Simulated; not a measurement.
Consider the substitution at a C–O bond: `C[O][Al]1[CH2][NH]1` + `O[SiH](S)S` → `CS[SiH](O)S` + `[OH][Al]1[CH2][NH]1`.

Calculated with an electronic-structure code (gas phase, PBE0-D4/def2-TZVP geometries, no zero-point term in ΔE). CBS: MP2 limit from def2 TZ/QZ plus the TZ coupled-cluster correction, frozen cores. Functionals use def2-TZVPP. B3LYP here is the variant with VWN-RPA as its local correlation; programs differ in this. One conformer a species, not always the lowest.

CCSD(T)/CBS gives -52.9 kJ/mol.

Q: Another level gave -48.8 kJ/mol. Which?
A. HF/def2-TZVPP
B. PBE/def2-TZVPP
C. B3LYP/def2-TZVPP
D. MP2/def2-TZVPP

A: B. PBE -48.8, B3LYP -41.1, MP2/def2-TZVPP -55.6, HF/def2-TZVPP -32.9 kJ/mol.

Largest T1 diagnostic among the species: 0.013.

In def2-TZVPP, CCSD(T) changes the Hartree–Fock value by −15.4 kJ/mol (the triples alone add −2.8 kJ/mol) and MP2 changes it by −22.8 kJ/mol. The D4 term adds −4.1 kJ/mol with B3LYP and −2.2 kJ/mol with PBE0; it sums over pairs of atoms, weighted by their polarisabilities, and B3LYP, whose exchange is more repulsive, gets the larger term.

CCSD(T)/CBS has its own doubt, a few kJ/mol and more with outer-core shells, so smaller differences from it don't rank the levels.

Wall-clock times of runs on species here (8 to 11 atoms): PBE0-D4/def2-TZVPP single point (4 runs), 2 to 4.1 s each on 2 to 4 threads; PBE0-D4/def2-TZVP vibrational analysis (2 runs), 87 s to 1.8 min each on 2 threads. They ran on Arm Neoverse V1 or Arm Neoverse V2. The hosts were shared, and the program was a development build.
